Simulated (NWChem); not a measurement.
Molecule: C4H4F2O; SMILES C(F)(F)[C@H]1OC=C1

```xyz
11

F     -1.1432    -1.6808     0.0370
C     -0.0359    -0.9624     0.3066
F      1.0387    -1.7009    -0.0481
C     -0.0313     0.3117    -0.5012
C      1.0287     1.3285    -0.1785
C      0.0172     2.0895     0.2672
O     -1.0259     1.2348     0.0115
H      0.0044    -0.7568     1.3903
H     -0.2160     0.0831    -1.5637
H      2.1079     1.3921    -0.2750
H     -0.1595     3.0728     0.7087
```
Atoms are numbered in this order, from 1.

Computed with NWChem. Structure relaxed at the PBE0/def2-SVP level. Level: PBE0/def2-SVP with SMD (1 M gas to 1 M solution), gas-phase geometry.

Problem. Estimate the computed values for solvent toluene. Quantities: solvation free energy (kcal/mol); cavity-dispersion-structure term (kcal/mol); dipole in solution (D).

Solution. 
```
Quantity                                     Value
-------------------------------------------  -----
solvation free energy (kcal/mol)              -4.2
cavity-dispersion-structure term (kcal/mol)   -1.1
dipole in solution (D)                        2.45
```
